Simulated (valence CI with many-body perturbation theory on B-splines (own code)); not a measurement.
# Level structure of Ac⁸³⁺

Calculated by valence CI with perturbative core correlation (CI+MBPT): four valence electrons over a frozen Dirac-Fock core [He], radial functions for each j: 11 s, 11 p, 10 d, 8 f, 5 g, 2 h, with the one-electron correlation potential Σ1 (screened to all orders), the two-electron term Σ2, the three-electron term Σ3, Breit, model QED; selected single and double excitations, second order for the rest, scaled by the run's own slope (own B-spline code, finite nucleus).

No measured spectrum was set against this ion. As an estimate, large intervals hold to a few tenths of a per cent, small ones and those within an open d or f shell to about a per cent. Among the levels kept, up to 1000 cm⁻¹ of a level comes from second order outside the variational space, and about a tenth of that is noise between levels of different J, which matters for small intervals.

Levels 136 to 162 of 162, with energies above the lowest level, (2s^2 2p1/2^2) J=0. "Leading %" is the weight of the configuration and term that name the level; weights of strongly mixed levels are sums over their largest components and can fall short. In the jj column 3d3/2^4 stands for four electrons in 3d with j = 3/2. Lifetimes count E1, E2, E3, M1 and M2 decay at the calculated energies, and are blank where another channel may lead or the interval is too uncertain; long ones can be off by a factor of two.

| No. | Configuration | Term | J | E (eV) | Leading % | g | Second component | Lifetime | Leading jj |
| --- | --- | --- | --- | --- | --- | --- | --- | --- | --- |
| 136 | 2p3.3d | 1P° | 1 | 22110 | 30 | 1.087 | 28 % 2p3.3d 3P° | 274 as | 2p1/2^2 2p3/2 3d5/2 (99 %) |
| 137 | 2s.2p2.4s | 5P | 1 | 22275 | 38 | 1.966 | 32 % 2s.2p2.4s 3S | 2.53 fs | 2s 2p1/2^2 4s (98 %) |
| 138 | 2s.2p2.4s | 3P | 0 | 22292 | 67 |  | 32 % 2s.2p2.4s 1S | 2.30 fs | 2s 2p1/2^2 4s (100 %) |
| 139 | 2s.2p2.4p | 3P° | 0 | 22327 | 54 |  | 39 % 2s.2p2.4p 5D° | 3.89 fs | 2s 2p1/2^2 4p1/2 (100 %) |
| 140 | 2s.2p2.4p | 3P° | 1 | 22328 | 33 | 1.304 | 20 % 2s.2p2.4p 5D° | 1.18 fs | 2s 2p1/2^2 4p1/2 (99 %) |
| 141 | 2s2.2p.4p | 3D | 2 | 22368 | 50 | 1.138 | 33 % 2s2.2p.4p 1D | 7.93 fs | 2s^2 2p1/2 4p3/2 (100 %) |
| 142 | 2s2.2p.4p | 3P | 1 | 22368 | 49 | 1.513 | 29 % 2s2.2p.4p 3S | 7.82 fs | 2s^2 2p1/2 4p3/2 (98 %) |
| 143 | 2s2.2p.4d | 3F° | 2 | 22399 | 75 | 0.736 | 20 % 2s2.2p.4d 1D° | 2.01 fs | 2s^2 2p1/2 4d3/2 (100 %) |
| 144 | 2s2.2p.4d | 3D° | 1 | 22410 | 50 | 0.840 | 33 % 2s2.2p.4d 1P° | 512 as | 2s^2 2p1/2 4d3/2 (99 %) |
| 145 | 2s2.2p.4d | 3P° | 2 | 22510 | 48 | 1.288 | 36 % 2s2.2p.4d 3D° | 688 as | 2s^2 2p1/2 4d5/2 (100 %) |
| 146 | 2s2.2p.4d | 3F° | 3 | 22511 | 45 | 1.088 | 33 % 2s2.2p.4d 1F° | 678 as | 2s^2 2p1/2 4d5/2 (100 %) |
| 147 | 2s2.2p.4f | 3G | 3 | 22528 | 73 | 0.802 | 19 % 2s2.2p.4f 1F | 1.34 fs | 2s^2 2p1/2 4f5/2 (100 %) |
| 148 | 2s2.2p.4f | 3F | 2 | 22530 | 44 | 0.887 | 33 % 2s2.2p.4f 1D | 1.30 fs | 2s^2 2p1/2 4f5/2 (100 %) |
| 149 | 2s2.2p.4f | 3G | 4 | 22578 | 42 | 1.063 | 33 % 2s2.2p.4f 1G | 1.38 fs | 2s^2 2p1/2 4f7/2 (100 %) |
| 150 | 2s2.2p.4f | 3D | 3 | 22578 | 54 | 1.199 | 30 % 2s2.2p.4f 3F | 1.37 fs | 2s^2 2p1/2 4f7/2 (100 %) |
| 151 | 2s.2p2.4p | 3P° | 2 | 22751 | 38 | 1.482 | 18 % 2s.2p2.4p 5P° | 7.90 fs | 2s 2p1/2^2 4p3/2 (100 %) |
| 152 | 2s.2p2.4p | 3D° | 1 | 22754 | 29 | 1.158 | 22 % 2s.2p2.4p 1P° | 1.47 fs | 2s 2p1/2^2 4p3/2 (100 %) |
| 153 | 2s.2p2.4d | 3D | 1 | 22784 | 48 | 0.491 | 33 % 2s.2p2.4d 5F | 2.06 fs | 2s 2p1/2^2 4d3/2 (100 %) |
| 154 | 2s.2p2.4d | 3D | 2 | 22786 | 30 | 1.087 | 15 % 2s.2p2.4d 3F | 1.97 fs | 2s 2p1/2^2 4d3/2 (100 %) |
| 155 | 2s.2p2.4d | 3D | 3 | 22892 | 40 | 1.318 | 16 % 2s.2p2.4d 5D | 678 as | 2s 2p1/2^2 4d5/2 (100 %) |
| 156 | 2s.2p2.4d | 3D | 2 | 22899 | 26 | 1.052 | 24 % 2s.2p2.4d 3F | 678 as | 2s 2p1/2^2 4d5/2 (100 %) |
| 157 | 2s.2p2.4f | 3F° | 3 | 22910 | 29 | 1.032 | 15 % 2s.2p2.4f 3G° | 1.35 fs | 2s 2p1/2^2 4f5/2 (100 %) |
| 158 | 2s.2p2.4f | 3F° | 2 | 22910 | 47 | 0.658 | 30 % 2s.2p2.4f 5G° | 1.36 fs | 2s 2p1/2^2 4f5/2 (100 %) |
| 159 | 2s.2p2.4f | 3F° | 4 | 22958 | 40 | 1.235 | 17 % 2s.2p2.4f 5D° | 1.39 fs | 2s 2p1/2^2 4f7/2 (100 %) |
| 160 | 2s.2p2.4f | 3F° | 3 | 22960 | 27 | 1.026 | 22 % 2s.2p2.4f 3G° | 1.40 fs | 2s 2p1/2^2 4f7/2 (100 %) |
| 161 | 2s.2p2.3s | 5P | 3 | 23522 | 65 | 1.497 | 35 % 2s.2p2.3s 3D | 3.28 fs | 2s 2p3/2^2 3s (100 %) |
| 162 | 2s.2p2.3s | 3P | 2 | 23561 | 56 | 1.326 | 19 % 2s.2p2.3s 3D | 1.27 fs | 2s 2p3/2^2 3s (100 %) |

Time and hardware: the run behind this needed 88 s (wall time) on one thread of Arm Neoverse V2. The host was shared with other jobs.
